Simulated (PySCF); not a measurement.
From one molecule to another.

First species: C8H9B.
InChI=1S/C8H9B/c1-3-5-6-8-9-7-4-2/h1,5-6,9H,8H2,2H3/b6-5-

Second species: C5H8O.
InChI=1S/C5H8O/c1-2-3-4-5-6/h2-4,6H,1,5H2/b4-3-

Levels: CAM-B3LYP/def2-SVPD for dipole moment, HOMO energy, LUMO energy, HOMO–LUMO gap, static isotropic polarisability and electronic spatial extent ⟨r²⟩ about the centre of nuclear charge; TDDFT CAM-B3LYP/def2-SVPD for lowest singlet excitation; TDA CAM-B3LYP/def2-SVPD for lowest triplet excitation (Tamm–Dancoff); ΔSCF CAM-B3LYP/def2-SVPD for vertical ionisation energy; PBE0-D3(BJ)/def2-SVP for rotational constant A and rotational constant C. Geometries: PBE0-D3(BJ)/def2-SVP. All species are isolated and taken at one optimised geometry, non-relativistic unless stated. Electronic properties by PySCF.

The conformers computed, where there is a choice (atom-mapped SMILES and torsion angles):
- `[CH:1]#[C:2]/[CH:3]=[CH:4]\[CH2:5][BH:6][C:7]#[C:8][CH3:9]`: C3–C4–C5–B6 -124°, C4–C5–B6–C7 159°
- `[CH2:1]=[CH:2]/[CH:3]=[CH:4]\[CH2:5][OH:6]`: C1–C2–C3–C4 178°, C3–C4–C5–O6 128°, H–O6–C5–C4 -57°

| property | column X | column Y |
| --- | --- | --- |
| dipole moment | 2.30 D | 1.69 D |
| HOMO energy | -7.86 eV | -8.07 eV |
| LUMO energy | -0.62 eV | -0.02 eV |
| HOMO–LUMO gap | 7.24 eV | 8.05 eV |
| lowest singlet excitation | 4.03 eV | 5.68 eV |
| lowest triplet excitation (Tamm–Dancoff) | 3.40 eV | 3.12 eV |
| static isotropic polarisability | 114.8 au | 73.6 au |
| vertical ionisation energy | 8.56 eV | 8.84 eV |
| electronic spatial extent ⟨r²⟩ about the centre of nuclear charge | 2135 bohr² | 829 bohr² |
| rotational constant A | 3.086 GHz | 11.358 GHz |
| rotational constant C | 0.508 GHz | 1.437 GHz |

Which column belongs to which species?

Column X is the first species and column Y the second. The first has 18 atoms and 62 electrons, the second 14 and 46.

How does each property change from the first species to the second?

dipole moment -0.61 D; HOMO energy -0.21 eV; LUMO energy +0.60 eV; HOMO–LUMO gap +0.81 eV; lowest singlet excitation +1.65 eV; lowest triplet excitation (Tamm–Dancoff) -0.28 eV; static isotropic polarisability -41.2 au; vertical ionisation energy +0.28 eV; electronic spatial extent ⟨r²⟩ about the centre of nuclear charge -1306 bohr²; rotational constant A +8.272 GHz; rotational constant C +0.929 GHz.

On the first: In atomic units the dipole is 0.90 e·bohr (1 au = 2.5417 D). The 10 singlets span 4.03 to 6.93 eV, and their oscillator strengths add up to 0.51.

On the second: The ΔSCF ionisation energy exceeds −ε(HOMO) by 0.77 eV with CAM-B3LYP.

Wall-clock times with 14 to 18 atoms in the input: PBE0-D3(BJ)/def2-SVP geometry optimisation (2 runs), 38 s to 7.1 min each; TDDFT CAM-B3LYP/def2-SVPD (2 runs), 68 s to 9.1 min each. They ran on one thread of Arm Neoverse N1 (where recorded). The times give a sense of scale, and aren't a controlled comparison. Some hosts were shared with other jobs.
